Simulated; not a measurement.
A geometry optimisation was started from the structure below. H3O3Si (intended: SMILES O[Si](O)O), positions of O1 and Si2 exchanged.

```xyz
7

O     -0.2469    -0.1774     0.5367
Si    -0.9560    -0.9711    -0.7006
O     -0.3307     1.4153     0.1217
O      1.2775    -0.7146     0.6954
H     -1.6290    -0.5185    -1.2050
H      0.1624     2.0632     0.6168
H      1.7227    -1.0968    -0.0651
```
Charge 0, spin multiplicity 2.

**Question.** What does the optimisation end at, by B3LYP (VWN5)/def2-TZVP, unrestricted as run?

**Answer.** After 38 energy evaluations the energy has fallen by 208.7 kcal/mol and it ends as a complex of H2O2Si + HO (closest contact O4···H6 2.1 Å). Against the start: Newly counted as bonds: O1–O3 (1.65 → 1.47 Å). The end point (Cs): minimum of the loosely bound pieces.

Final geometry:
```xyz
7

O     -0.3040    -0.3944    -0.2064
Si    -1.6691    -0.9839    -0.9568
O     -0.1798     1.0459     0.0617
O      2.2446    -0.1999     1.0690
H     -2.4103     0.3363    -1.1285
H      0.6983     1.0410     0.4908
H      1.6204    -0.8448     0.6701
```

Another start of this set ends 187.8 kcal/mol lower at this level (the intended structure, SMILES O[Si](O)O; C3). At the end point <S²> = 0.75. On the way the run lingered on a plateau 4.34 kcal/mol above its end. Which piece holds the spin is not read from the run. Distances between the pieces and their soft modes are only loosely converged. Bonds are judged by distance (1.2 times the sum of covalent radii, 1.32 for bridging hydrogen, 1.5 where pieces are held stiffly; atoms across a flat four-ring of two O, N, S or halogen bridges, and doubly bridged s-block atoms, are not joined).
